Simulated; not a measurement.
`C[SiH](C)I`, charge 0, multiplicity 1.

Give a relaxed structure at PBE0-D4/def2-TZVP. (Estimate.)

The calculation gave: 
Z-matrix (Å, degrees):
```
C
Si 1 1.862
H 1 1.092 2 110.7
H 1 1.094 2 109.9 3 -119.8
H 1 1.091 2 110.9 3 120.3
C 2 1.862 1 112.6 3 58.6
I 2 2.461 1 108.5 3 -61.5
H 2 1.486 1 110.7 3 -177.0
H 6 1.094 2 109.9 1 61.3
H 6 1.092 2 110.7 1 -58.5
H 6 1.091 2 111.0 1 -178.8
```
Point group Cs.
This is one stationary point; other conformers may exist.

Wall-clock times of runs on this molecule (11 atoms): PBE0-D4/def2-TZVP relaxation, 21 s; PBE0-D4/def2-TZVP vibrational analysis, 2.9 min. They ran on 4 threads of Arm Neoverse V2. The hosts were shared, and the program was a development build.
